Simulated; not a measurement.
Relaxation path of [CuH]+ (multiplicity 4). Method: PBE0/def2-TZVP, unrestricted.

```xyz
2

Cu     0.3922     0.1074    -0.5642
H     -0.3922    -0.1074     0.5642
```
Charge +1, spin multiplicity 4.

Energy above the end point at the optimiser's evaluations (trial steps that it rejected included):

| evaluation | kcal/mol |
|---|---|
| 1 | 45.77 |
| 2 | 30.78 |
| 3 | 10.73 |
| 4 | 5.61 |
| 5 | 1.76 |
| 6 | 0.15 |
| 7 | 0.00 |
| 8 | 0.00 |
| 9 | 0.00 |

Distances along the way (Å):

```csv
evaluation,Cu1–H2
1,1.39
2,1.54
4,2.12
5,2.41
7,3.12
9,3.08
```

Outcome: it ends as a complex of Cu + H (closest contact Cu1···H2 3.1 Å, total charge +1); minimum (C∞v). Which piece holds the charge and spin is not read from the run. At this level the state lies 90.2 kcal/mol above the end found at multiplicity 2. <S²> = 3.75.
